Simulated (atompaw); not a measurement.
**Building the PAW (atompaw) potential for Ru (Z = 44) (PBE, scalar-relativistic).**

atompaw 4.2.0.5 input, output lines left out:

```
Ru 44
GGA-PBE scalarrelativistic loggrid 1500 logderivrange -8 5 326
5 5 4 0 0 0
5 0 1
5 1 0
4 2 7
0 0 0
c
c
c
v
v
c
c
v
v
c
v
2
2.35 1.52 2.10 1.20
n
n
y
0.4
n
bloechl sinc
bessel
```

All-electron outer shells of the reference configuration (PBE, scalar-relativistic, ld1.x):

```csv
shell,level (eV),outermost node (bohr),outermost maximum (bohr)
3p,-447.22,0.16,0.36
3d,-273.12,–,0.30
4s,-76.37,0.48,0.92
4p,-46.42,0.49,0.98
4d,-5.20,0.48,1.21
5s,-4.24,1.24,2.73
5p,-0.91,1.41,3.97
```

Question: Does the generator finish with these settings?

Answer: Yes, a potential is produced.

Question: Estimate the cutoffs (Ry, on a coarse ladder) from which the occupation-weighted sum of valence levels, in a spherical-Bessel basis at the reference potential, stays within 10 and 1 mRy of its value at 400 Ry.

Answer: 35 Ry and 45 Ry.

Question: Does the potential have ghost states?

Answer: No extra level below or beside the all-electron valence levels (s, p, d, f tested).

Question: Is the overlap operator S = 1 + Σ q|β⟩⟨β| positive definite (Bessel basis up to 400 Ry)?

Answer: Yes: its lowest eigenvalue is 0.50 (s channel).

The atompaw run behind this took 4.6 s of wall time on one thread (processor not recorded).
